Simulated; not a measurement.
`[SiH3][NH][AlH][TeH]` + `C[SiH](O)F` → `C[Si](O)(F)[TeH]` + `[AlH2][NH][SiH3]`  (formal exchange of groups at a Te–Al bond)

Calculated with an electronic-structure code (gas phase, PBE0-D4/def2-TZVP geometries, no zero-point term in ΔE). CBS: MP2 limit from def2 TZ/QZ plus the TZ coupled-cluster correction, frozen cores. DFT in def2-TZVPP. B3LYP here is the variant with VWN-RPA as its local correlation; programs differ in this. Elements past krypton have def2 core potentials. For Te outer-core shells are correlated without core-valence functions, which leaves a few kJ/mol of doubt a bond. One conformer a species, not always the lowest.

CCSD(T)/CBS gives +14.2 kcal/mol.

Another level gave +13.5 kcal/mol. Which?
A. B3LYP/def2-TZVPP
B. PBE-D4/def2-TZVPP
C. HF/def2-TZVPP
D. MP2/def2-TZVPP

A. B3LYP 13.5, PBE-D4 12.1, MP2/def2-TZVPP 14.5, HF/def2-TZVPP 15.6 kcal/mol.

Largest T1 diagnostic among the species: 0.011.

In def2-TZVPP, CCSD(T) changes the Hartree–Fock value by −1.2 kcal/mol (the triples alone add −0.2 kcal/mol) and MP2 changes it by −1.2 kcal/mol. From PBE to PBE0 (25 % exact exchange), in def2-TZVPP and without D4, ΔE moves by +1.0 kcal/mol.

CCSD(T)/CBS has its own doubt, a few kJ/mol and more with outer-core shells, so smaller differences from it don't rank the levels.

Wall times of runs on species here (9 to 10 atoms): PBE-D4/def2-TZVPP single point (4 runs), 1.9 to 2.7 s each on 2 to 4 threads; PBE0-D4/def2-TZVP vibrational analysis (2 runs), 92 s to 1.8 min each on 2 threads. They ran on various AMD EPYC, Arm Neoverse and Intel Xeon processors (where recorded). Some hosts were shared, and the program was a development build.
